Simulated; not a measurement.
Reactions of C3H10OSi (`COC[SiH2]C`).

Computed with an electronic-structure code on PBE0-D4/def2-TZVP structures; ΔE is electronic, products minus reactants. CBS: MP2 limit from def2 TZ/QZ plus the TZ coupled-cluster correction, frozen cores. This one scheme is used for every species, atoms too. For atomizations the MP2-based limit and the directly extrapolated one differ by several kJ/mol either way, and by 10 to 25 for some Ge, Se and Sn compounds, so smaller differences from it don't rank the levels. No spin–orbit coupling; open shells (•) take unrestricted orbitals. Spin–orbit coupling would lower the free atoms: a little for C, O, Si. Elements past krypton have def2 core potentials. For Ga, Sn outer-core shells are correlated without core-valence functions, so the limit isn't a true one: a few kJ/mol of doubt a bond, and 10 to 20 or more in all where bonds break to atoms. Scalar relativity is left out up to krypton. Each species was taken in one conformer, which may not be the lowest.

Problem. Order these by ΔE at CCSD(T)/CBS, lowest first. (An estimate is asked.)
A. `COC[SiH2]C` + `CC[S][GaH2]` → `C[SiH2][S][GaH2]` + `CCCOC`
B. `COC[SiH2]C` → `CC(C)(O)[SiH3]`
C. `COC[SiH2]C` + `[CH3][SnH2][F]` → `C[SiH2][SnH2][CH3]` + `COCF`
D. `COC[SiH2]C` + `CCF` → `C[SiH2]C(C)F` + `COC`
E. `COC[SiH2]C` → 3 C• + 10 H• + O• + Si•

Solution. A (-111.4 kJ/mol), B (-24.2 kJ/mol), D (+1.1 kJ/mol), C (+62.7 kJ/mol), E (+5474.7 kJ/mol).

Largest T1 diagnostic: 0.013, for `[CH3][SnH2][F]`.

Wall-clock times of runs on species here (8 to 15 atoms): PBE0-D4/def2-TZVP relaxation (11 runs), 6 to 80 s each on 2 to 4 threads, plus one NVIDIA H100 GPU for 2 of the runs; PBE0-D4/def2-TZVP vibrational analysis (10 runs), 30 s to 5 min each on 2 to 4 threads, plus one NVIDIA H100 GPU for one of the runs. They ran on various AMD EPYC, Arm Neoverse and Intel Xeon processors (where recorded). Some hosts and some GPUs were shared, so the times are rough. The program was a development build.
